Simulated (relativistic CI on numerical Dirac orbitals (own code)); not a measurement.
**Line list: Forbidden lines, Ac LXXXIII**

These numbers are calculated, not measured: Dirac-Coulomb-Breit CI, orbitals from a KLI potential per configuration, model QED (radiative potential, 1s self-energy scaled to tabulated hydrogen-like ionisation energies), unscaled Slater integrals (own radial code, finite nucleus).

CI space (outside the closed core 1s2): 2s2 2p3, 2s 2p4, 2p5, 2s2 2p2 3s, 2p4 3s, 2s2 2p2 3p, 2p4 3p, 2s2 2p2 3d, 2p4 3d, 2s 2p3 3s, 2s 2p3 3p, 2s 2p3 3d, 2s2 2p2 4s, 2s2 2p2 4p, 2s2 2p2 4d, 2s2 2p2 4f. Levels of other configurations are missing.

| λ vac (Å) | Lower | Upper | Type | A (s⁻¹) | log gf |
| --- | --- | --- | --- | --- | --- |
| 0.6574 | 2s2 2p3 2P°_3/2 [1] | 2s2 2p2 4f 2F°_7/2 [87] | E2 | 1.78e+13 | -2.04 |
| 0.6854 | 2s2 2p3 2P°_3/2 [1] | 2s 2p3 3d 2F°_7/2 [78] | E2 | 2.74e+13 | -1.81 |
| 0.6940 | 2s2 2p3 2P°_3/2 [1] | 2s 2p3 3d 4D°_1/2 [72] | E2 | 2.40e+13 | -2.46 |
| 0.6945 | 2s2 2p3 2P°_3/2 [1] | 2s 2p3 3d 2F°_5/2 [71] | E2 | 1.41e+13 | -2.21 |
| 0.6946 | 2s2 2p3 2P°_3/2 [1] | 2s 2p3 3d 2D°_3/2 [70] | E2 | 1.55e+13 | -2.35 |
| 0.6989 | 2s2 2p3 2P°_3/2 [1] | 2s 2p3 3d 2F°_7/2 [66] | E2 | 2.32e+13 | -1.87 |
| 0.6993 | 2s2 2p3 2P°_3/2 [1] | 2s 2p3 3d 4D°_5/2 [63] | E2 | 1.40e+13 | -2.21 |
| 0.7179 | 2s2 2p3 4S°_3/2 [2] | 2s2 2p2 3p 4D°_7/2 [121] | E2 | 3.57e+12 | -2.66 |
| 0.7195 | 2s2 2p3 2P°_3/2 [1] | 2s2 2p2 3p 2D°_5/2 [42] | E2 | 3.52e+12 | -2.79 |
| 0.7211 | 2s2 2p3 2P°_3/2 [1] | 2s2 2p2 3p 2F°_7/2 [40] | E2 | 4.45e+12 | -2.56 |
| 0.7213 | 2s2 2p3 2P°_3/2 [1] | 2s2 2p2 3p 2D°_3/2 [39] | E2 | 4.03e+12 | -2.90 |
| 0.7217 | 2s2 2p3 2P°_3/2 [1] | 2s2 2p2 3p 4D°_5/2 [37] | E2 | 9.60e+11 | -3.35 |
| 0.8911 | 2s2 2p3 4S°_3/2 [2] | 2s2 2p2 3p 2P°_1/2 [43] | E2 | 2.91e+12 | -3.16 |
| 0.8925 | 2s2 2p3 2D°_5/2 [3] | 2s2 2p2 3p 2P°_1/2 [43] | E2 | 5.83e+12 | -2.86 |
| 0.8962 | 2s2 2p3 4S°_3/2 [2] | 2s2 2p2 3p 2P°_1/2 [38] | E2 | 2.70e+12 | -3.19 |
| 0.8965 | 2s2 2p3 4S°_3/2 [2] | 2s2 2p2 3p 4D°_5/2 [37] | E2 | 2.71e+12 | -2.71 |
| 0.8970 | 2s2 2p3 2D°_5/2 [3] | 2s2 2p2 3p 2F°_7/2 [40] | E2 | 3.08e+12 | -2.53 |
| 0.8973 | 2s2 2p3 2D°_5/2 [3] | 2s2 2p2 3p 2D°_3/2 [39] | E2 | 2.25e+12 | -2.96 |
| 0.8974 | 2s2 2p3 2P°_3/2 [1] | 2s2 2p2 3p 2P°_3/2 [18] | E2 | 4.34e+12 | -2.68 |
| 0.8988 | 2s 2p4 2P_3/2 [7] | 2s 2p3 3p 4P_1/2 [69] | E2 | 5.39e+12 | -2.88 |
| 0.8993 | 2s2 2p3 2P°_1/2 [4] | 2s2 2p2 3p 2D°_5/2 [42] | E2 | 1.73e+12 | -2.90 |
| 0.8998 | 2s2 2p3 2P°_1/2 [4] | 2s2 2p2 3p 4S°_3/2 [41] | E2 | 1.65e+12 | -3.10 |
| 0.9589 | 2s2 2p3 2P°_3/2 [8] | 2s2 2p2 3p 2P°_1/2 [93] | E2 | 4.36e+12 | -2.92 |
| 0.9615 | 2s2 2p3 2D°_5/2 [3] | 2s2 2p2 3p 2P°_3/2 [28] | E2 | 4.65e+12 | -2.59 |
| 0.9647 | 2s2 2p3 4S°_3/2 [2] | 2s2 2p2 3p 2F°_5/2 [27] | E2 | 1.18e+12 | -3.01 |
| 0.9650 | 2s2 2p3 2P°_3/2 [8] | 2s2 2p2 3p 2D°_5/2 [92] | E2 | 5.84e+12 | -2.31 |
| 0.9656 | 2s2 2p3 4S°_3/2 [2] | 2s2 2p2 3p 4D°_3/2 [26] | E2 | 4.95e+12 | -2.56 |
| 0.9663 | 2s2 2p3 2D°_5/2 [3] | 2s2 2p2 3p 2F°_5/2 [27] | E2 | 4.73e+12 | -2.40 |
| 0.9678 | 2s2 2p3 2P°_3/2 [1] | 2s2 2p2 3p 2P°_1/2 [17] | E2 | 8.39e+12 | -2.63 |
| 0.9719 | 2s2 2p3 2P°_1/2 [4] | 2s2 2p2 3p 2F°_5/2 [27] | E2 | 1.63e+12 | -2.86 |

Terms are leading LS components. Brackets give the number of a level in order of energy, since labels repeat. The list gives strong lines, with weight on those to low levels, among the lowest 200 of 359 levels, so that lines to higher ones, which can be the strongest, are missing. Levels whose partners in the same complex of configurations lie outside the list can be far off, and so can their lines. Rates are taken at the computed energies, electric ones in the length gauge.

At this charge energies of transitions that change n are usually good to better than 1 %, and those within a shell (Δn = 0) to a few per cent.

LS names give the leading component of a level, which can be under half, so a name can repeat, a term be missing and a line seem to break the LS rules.

The calculation behind this took 1 s (wall time) on one thread (processor not recorded).
